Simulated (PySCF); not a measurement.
Predicted microwave data (PBE0-D3(BJ)/def2-SVP geometry optimisation, gas phase (PySCF)) for one isomer of C3H8OSi:

| Quantity | Value |
| --- | --- |
| Rotational constants | A = 8659, B = 2422, C = 1960 MHz |
| Dipole components | \|μa\| = 0.02 D, \|μb\| = 0.09 D, \|μc\| = 0.00 D |
| Inertial defect | -9.16 u·Å² |
| κ | -0.86 |

Question: Which candidate fits, each taken in the one conformer that was computed?
A. `[CH2:1]=[C:2]([CH3:3])[O:4][SiH3:5]` with C1–C2–O4–Si5 -2°
B. `[CH2:1]=[CH:2][CH2:3][O:4][SiH3:5]` with C1–C2–C3–O4 -131°, C2–C3–O4–Si5 177°
C. `[CH3:1][O:2][SiH:3]1[CH2:4][CH2:5]1` with C1–O2–Si3–C4 -143°

Answer: A. It is C=C(C)O[SiH3], an asymmetric top, point group Cs. The candidates at the same level (rigid rotor, commonest isotopes):

```json
{"SMILES": "C=C(C)O[SiH3]", "A (MHz)": "8659", "B (MHz)": "2422", "C (MHz)": "1960", "μa (D)": "0.02", "μb (D)": "0.09", "μc (D)": "0.00", "Δ (u·Å²)": "-9.16", "point group": "Cs", "rotor": "asymmetric top"}
{"SMILES": "C=CCO[SiH3]", "A (MHz)": "19713", "B (MHz)": "1514", "C (MHz)": "1492", "μa (D)": "0.28", "μb (D)": "0.80", "μc (D)": "0.53", "Δ (u·Å²)": "-20.70", "point group": "C1", "rotor": "near-prolate asymmetric top"}
{"SMILES": "CO[SiH]1CC1", "A (MHz)": "10171", "B (MHz)": "2364", "C (MHz)": "2261", "μa (D)": "0.67", "μb (D)": "0.75", "μc (D)": "0.56", "Δ (u·Å²)": "-39.93", "point group": "C1", "rotor": "near-prolate asymmetric top"}
```

`CO[SiH]1CC1` has A 17 % too high; `C=CCO[SiH3]` has A 128 % too high. In the right answer the mirror of this Cs structure is the ab plane, so μc vanishes by symmetry (the 0.03 D computed is a residue). No structure here is proved a minimum.

Run times: 3 timed runs behind this (PBE0-D3(BJ)/def2-SVP geometry optimisation; inputs of 13 atoms) took 27 to 57 s of wall time each, on one thread of Arm Neoverse N1 or Arm Neoverse V1. The hosts were shared, so the times are rough.
